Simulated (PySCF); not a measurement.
Members of one series of related molecules.

All values: CAM-B3LYP/def2-SVPD (PySCF) at PBE0-D3(BJ)/def2-SVP geometries, gas phase, one conformer each. Core orbitals are frozen in the response; Δα² is half the sum of the squared differences of the principal polarisabilities.

Task: Rank by polarisability anisotropy Δα, lowest first.
A. `[CH3:1][C:2]([CH3:3])([CH3:4])[SiH2:5][CH2:6][NH2:7]` with C2–Si5–C6–N7 -55°, Si5–C6–N7–H 179° and -63°
B. `[H]/[N:7]=[CH:6]/[SiH2:5][C:2]([CH3:1])([CH3:3])[CH3:4]` with C2–Si5–C6–N7 4°
C. `[CH3:1][C:2]([CH3:3])([CH3:4])[SiH2:5][C:6]([F:7])=[C:8]([F:9])[F:10]` with C2–Si5–C6–F7 -69°
D. `[CH3:1][CH2:2][CH2:3][SiH2:4][C:5]([CH3:6])([CH3:7])[CH3:8]` with C1–C2–C3–Si4 180°, C2–C3–Si4–C5 180°
E. `[CH3:1]/[N:2]=[CH:3]\[SiH2:4][C:5]([CH3:6])([CH3:7])[CH3:8]` with N2–C3–Si4–C5 179°
F. `[CH3:1][C:2](=[O:3])[SiH2:4][C:5]([CH3:6])([CH3:7])[CH3:8]` with C1–C2–Si4–C5 176°

Result: A (2.04 Å³), B (2.72 Å³), F (3.61 Å³), C (3.95 Å³), D (4.32 Å³), E (5.95 Å³).

Task: Rank by dipole moment, highest first.
A. `[CH3:1]/[N:2]=[CH:3]\[SiH2:4][C:5]([CH3:6])([CH3:7])[CH3:8]` with N2–C3–Si4–C5 179°
B. `[CH3:1][C:2](=[O:3])[NH:4][SiH2:5][C:6]([CH3:7])([CH3:8])[CH3:9]` with C1–C2–N4–Si5 180°, C2–N4–Si5–C6 180°
C. `C#C[SiH2]C(C)(C)C`
D. `[CH3:1][C:2]([CH3:3])([CH3:4])[SiH2:5][CH:6]([F:7])[F:8]` with C2–Si5–C6–F7 -54°
E. `[CH3:1][C:2](=[O:3])[SiH2:4][C:5]([CH3:6])([CH3:7])[CH3:8]` with C1–C2–Si4–C5 176°
F. `[CH3:1][C:2]([CH3:3])([CH3:4])[SiH2:5][CH2:6][NH2:7]` with C2–Si5–C6–N7 -55°, Si5–C6–N7–H 179° and -63°

Result: B (4.03 D), D (2.63 D), E (1.98 D), A (1.63 D), F (1.21 D), C (0.77 D).

Task: Rank by vertical ionisation energy (ΔSCF), lowest first.
A. `CC(C)(C)[SiH2]C(F)F`
B. `CC(=O)N[SiH2]C(C)(C)C`
C. `C(/[SiH2]C(C)(C)C)=N\[H]`
D. `CC(C)(C)[SiH2]C(F)=C(F)F`
E. `CC(=O)[SiH2]C(C)(C)C`
F. `CC(C)(C)[SiH2]CN`

Result: E (8.89 eV), F (9.05 eV), C (9.35 eV), D (9.50 eV), B (9.68 eV), A (10.06 eV).

All values together:

```
                  SMILES    formula  μ (D)  HOMO (eV)  LUMO (eV)  α (Å³)  Δα (Å³)  electrons  α per electron (Å³)  ΔSCF removal energy (eV)
    C/N=C\[SiH2]C(C)(C)C   C6H15NSi   1.63      -8.14       0.32   16.34     5.95         72                0.227                      8.82
CC(C)(C)[SiH2]C(F)=C(F)F  C6H11F3Si   1.91      -8.76       0.82   15.17     3.95         88                0.172                      9.50
       CCC[SiH2]C(C)(C)C    C7H18Si   0.68      -8.94       1.20   17.01     4.32         74                0.230                      9.48
    CC(=O)[SiH2]C(C)(C)C   C6H14OSi   1.98      -8.20       0.04   15.43     3.61         72                0.214                      8.89
     CC(C)(C)[SiH2]C(F)F  C5H12F2Si   2.63      -9.41       1.07   13.35     1.81         74                0.180                     10.06
       C#C[SiH2]C(C)(C)C    C6H12Si   0.77      -9.05       0.98   14.52     4.31         62                0.234                      9.68
        CC(C)(C)[SiH2]CN   C5H15NSi   1.21      -8.29       1.17   14.58     2.04         66                0.221                      9.05
   CC(=O)N[SiH2]C(C)(C)C  C6H15NOSi   4.03      -9.00       0.83   16.39     4.53         80                0.205                      9.68
  [H]/N=C/[SiH2]C(C)(C)C   C5H13NSi   1.18      -8.61       0.25   14.23     2.72         64                0.222                      9.35
```

Conformers: `[CH3:1]/[N:2]=[CH:3]\[SiH2:4][C:5]([CH3:6])([CH3:7])[CH3:8]` with N2–C3–Si4–C5 179°; `[CH3:1][C:2]([CH3:3])([CH3:4])[SiH2:5][C:6]([F:7])=[C:8]([F:9])[F:10]` with C2–Si5–C6–F7 -69°; `[CH3:1][CH2:2][CH2:3][SiH2:4][C:5]([CH3:6])([CH3:7])[CH3:8]` with C1–C2–C3–Si4 180°, C2–C3–Si4–C5 180°; `[CH3:1][C:2](=[O:3])[SiH2:4][C:5]([CH3:6])([CH3:7])[CH3:8]` with C1–C2–Si4–C5 176°; `[CH3:1][C:2]([CH3:3])([CH3:4])[SiH2:5][CH:6]([F:7])[F:8]` with C2–Si5–C6–F7 -54°; `[CH3:1][C:2]([CH3:3])([CH3:4])[SiH2:5][CH2:6][NH2:7]` with C2–Si5–C6–N7 -55°, Si5–C6–N7–H 179° and -63°; `[CH3:1][C:2](=[O:3])[NH:4][SiH2:5][C:6]([CH3:7])([CH3:8])[CH3:9]` with C1–C2–N4–Si5 180°, C2–N4–Si5–C6 180°; `[H]/[N:7]=[CH:6]/[SiH2:5][C:2]([CH3:1])([CH3:3])[CH3:4]` with C2–Si5–C6–N7 4°.

Task: By how much does the ΔSCF value exceed −ε(HOMO) over the species that have both?

Result: By 0.55 to 0.76 eV, 0.68 eV on average, over 9 species.

Time and hardware: 9 timed runs behind this (TDDFT CAM-B3LYP/def2-SVPD; inputs of 19 to 26 atoms) needed 3.7 to 21 min of wall time each (median 7.1 min), on one thread of various Arm Neoverse processors. The hosts were shared with other jobs.
